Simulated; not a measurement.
Ideal-gas functions of H₄OSiZn (`[SiH3][O][ZnH]`) at 500 K and 1 bar, from a frequency run at PBE0-D4/def2-TZVP.

Molar mass 113.51 g/mol, point group C1 (symmetry number 1), electronic degeneracy 1, moments of inertia 8.156, 250.192, 252.51 u Å². Harmonic wavenumbers (cm⁻¹, unscaled): 16, 65, 458, 480, 485, 727, 731, 956, 958, 995, 1075, 2007, 2182, 2189, 2209.

Use S(trans) = R[1.5 ln M + 2.5 ln T − 1.1517]; rotational temperatures θ = 24.2544 K / I; S(rot) = R[ln(√π/σ · √(T³/θAθBθC)) + 1.5]; for each mode x = 1.438777 ν̃/T, S = R[x/(eˣ − 1) − ln(1 − e⁻ˣ)] and H = RT x/(eˣ − 1); 1 cm⁻¹ = 0.0119627 kJ/mol; R = 8.31446 J/(mol·K).

Task: By hand: the entropy, in J/(mol·K).

Result: Translation 178.6. Rotation: θ = 2.9738, 0.0969, 0.0961 K, giving 109.6. Vibration, mode by mode: 33.91, 22.27, 6.60, 6.26, 6.19, 3.54, 3.51, 2.11, 2.10, 1.93, 1.61, 0.18, 0.11, 0.11, 0.11, in all 90.5. Electronic 0.0. Sum 378.7 J/(mol·K).

Task: By hand: H − E and G − E in kJ/mol, counted from the electronic energy.

Result: Zero-point energy ½ × 15533 × 0.0119627 = 92.9; thermal vibration 19.2; translation, rotation and pV give 4 RT = 16.6. H − E = 128.7 kJ/mol, and G − E = 128.7 − 500 × 378.7/1000 = -60.6 kJ/mol.

Vibration gives 24 % of the entropy, 56.2 J/(mol·K) of it from the modes under 150 cm⁻¹: soft modes count most, and the harmonic formula is weakest for them. The sum counts one conformer and one mirror image; others add a mixing term.

Wall-clock times of runs on this molecule (7 atoms): PBE0-D4/def2-TZVP relaxation, 20 s; PBE0-D4/def2-TZVP vibrational analysis, 38 s. They ran on 4 threads (processor not recorded). The program was a development build.
